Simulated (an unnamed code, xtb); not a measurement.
## CHBNSe: which of two isomers lies lower

Structure a is `N#CB[Se]`, a doublet and structure b is `[Se]B1C=N1`, a doublet. Both are isolated molecules in the gas phase, relaxed with PBE-D3(BJ)/def2-SVP.

a (Å):

```csv
atom,x (Å),y (Å),z (Å)
C,0.3986,-0.5537,-1.1790
B,0.0363,-0.3128,0.2888
N,0.6743,-0.7379,-2.3073
Se,1.3321,-0.2753,1.6514
H,-1.1213,-0.1342,0.6269
```

b (Å):

```yaml
atoms:
  - { symbol: C, position_ang: [0.6292, 0.1487, -0.6496] }
  - { symbol: B, position_ang: [-0.0563, -0.9166, 0.1787] }
  - { symbol: N, position_ang: [1.1963, -0.1338, 0.4638] }
  - { symbol: Se, position_ang: [-1.3197, -2.1693, 0.6070] }
  - { symbol: H, position_ang: [0.8393, 0.8492, -1.4812] }
```

Quicker runs give these differences E(b) − E(a): GFN2-xTB +52.9 kJ/mol; HF/STO-3G +113.0 kJ/mol (at GFN2-xTB geometries); r2SCAN-D4/def2-SVP +35.1 kJ/mol (at GFN2-xTB geometries).

Estimate E(b) − E(a) at the level CCSD(T)/def2-SVP + ΔMP2/def2-TZVPP.

Calculated at CCSD(T)/def2-SVP + ΔMP2/def2-TZVPP: E(b) − E(a) = +82.4 kJ/mol, so structure a lies lower.

Level by level:

| level | geometry | E(b) − E(a) (kJ/mol) | departure from the last row (kJ/mol) | job, with rough time for the two |
| --- | --- | --- | --- | --- |
| GFN2-xTB | GFN2-xTB | +52.9 | −29.5 | optimisation |
| HF/STO-3G | GFN2-xTB | +113.0 | +30.6 | single point, 6.7 s |
| r2SCAN-D4/def2-SVP | GFN2-xTB | +35.1 | −47.3 | single point, 15 s |
| PBE-D3(BJ)/def2-SVP | PBE-D3(BJ)/def2-SVP | +31.7 | −50.7 | optimisation, 85 s |
| HF/def2-SVP | PBE-D3(BJ)/def2-SVP | +93.4 | +11.0 | part of the CCSD(T) run |
| MP2/def2-SVP | PBE-D3(BJ)/def2-SVP | +83.2 | +0.8 | part of the CCSD(T) run |
| CCSD(T)/def2-SVP | PBE-D3(BJ)/def2-SVP | +81.5 | −0.9 | single point |
| CCSD(T)/def2-SVP + ΔMP2/def2-TZVPP | PBE-D3(BJ)/def2-SVP | +82.4 |  | single point, 3.6 min |

As drawn, b has 1 C=N, 1 B–N, 1 C–H in place of 1 C≡N, 1 B–H. Structure a has no ring, b a 3-membered ring.

The levels shown agree on the order. The largest departure from CCSD(T)/def2-SVP + ΔMP2/def2-TZVPP is that of PBE-D3(BJ)/def2-SVP, 50.7 kJ/mol. The last row adds to CCSD(T) the change of the MP2 difference between the two basis sets, here +0.9 kJ/mol.

With harmonic frequencies from PBE-D3(BJ)/def2-SVP (ideal gas, rigid rotor, one conformer each, 400 K, 1 atm): the zero-point term adds +4.1 kJ/mol; ΔH is +85.1 and ΔG +89.6 kJ/mol.

Open shells are spin-unrestricted. The correlated steps freeze 12 core orbitals; the filled d shell of Se is correlated, in a basis made for valence electrons. Programs: unnamed code, xtb 6.7.1; the last row on 1 thread of Intel(R) Xeon(R) Processor @ 2.50GHz (Skylake/Cascade Lake) on a shared host.

Wall-clock times with 5 atoms in the input: unnamed code (12 runs), 2.7 s to 2.4 min each. They ran on one thread of Intel Xeon at 2.5 GHz (Skylake/Cascade Lake). The machines were shared with other jobs. The unnamed code was a development build.
